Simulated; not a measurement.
Program: an electronic-structure code. Geometries: PBE0-D4/def2-TZVP. ΔE: electronic, gas phase. CCSD(T)/CBS adds triple-zeta CCSD(T) − MP2 to the extrapolated MP2 energy (def2 sets, frozen cores). Functionals use def2-TZVPP. HSE06 is defined as in plane-wave codes. For Br, Mg outer-core shells are correlated without core-valence functions, which leaves a few kJ/mol of doubt a bond. Scalar relativity is left out up to krypton. Each species was taken in one conformer, which may not be the lowest.

Reaction (redistribution): `COBBr` + `[NH2][Mg][OH]` → `COBO` + `[NH2][Mg][Br]`

**Question.** Is it downhill or uphill in electronic energy at CCSD(T)/CBS, and by how much? (An estimate is asked.)

**Answer.** Computed: Downhill: ΔE = -140.0 kJ/mol.

**Question.** What do these levels give: r2SCAN-D4, B97M-V, HSE06-D4, PBE, PBE0, r2SCANh, RPA@PBE/def2-TZVPP, HF/def2-SVP, MP2/def2-SVP, CCSD/def2-SVP, CCSD(T)/def2-SVP, MP2/CBS(def2)? (An estimate is asked.)

**Answer.** The program gave: r2SCAN-D4 -148.2, B97M-V -151.0, HSE06-D4 -150.6, PBE -141.8, PBE0 -151.4, r2SCANh -151.2, RPA@PBE/def2-TZVPP -138.1, HF/def2-SVP -177.2, MP2/def2-SVP -154.7, CCSD/def2-SVP -160.4, CCSD(T)/def2-SVP -158.3, MP2/CBS(def2) -133.9 kJ/mol.

**Question.** What do rigid-rotor, harmonic-oscillator terms from PBE0-D4/def2-TZVP frequencies (298.15 K, 1 bar) make of the CCSD(T)/CBS value? (An estimate is asked.)

**Answer.** The program gave: ΔZPE = +9.3 kJ/mol, ΔH = -133.7 kJ/mol, ΔS = -25 J/(mol·K), ΔG = -126.3 kJ/mol.

Largest T1 diagnostic among the species: 0.013.

From r2SCAN to r2SCAN0 (25 % exact exchange), in def2-TZVPP and without D4, ΔE moves by −6.5 kJ/mol. At CCSD(T), def2-SVP lies −18.3 kJ/mol from the extrapolated value and def2-TZVPP −3.8 kJ/mol. Leaving LDA and LC-ωPBE aside and taking each functional with its dispersion term where it has one, the values, not all of them listed here, spread over 20.8 kJ/mol, from BHLYP-D4 to BLYP-D4. LDA lies −4.9 kJ/mol from PBE without D4.

Wall times of runs on species here (5 to 9 atoms): BLYP-D4/def2-TZVPP single point (4 runs), 0.55 to 1.5 s each; PBE0-D4/def2-TZVPP single point (4 runs), 0.6 to 1.9 s each; CCSD(T)/def2-SVP single point (4 runs), 0.6 to 2.5 s each; r2SCAN-D4/def2-TZVPP single point (4 runs), 1 to 3.3 s each; PBE0-D4/def2-TZVP relaxation (4 runs), 4.9 to 14 s each; PBE0-D4/def2-TZVP vibrational analysis (4 runs), 16 to 74 s each. They ran on 2 threads (processor not recorded). The program was a development build.
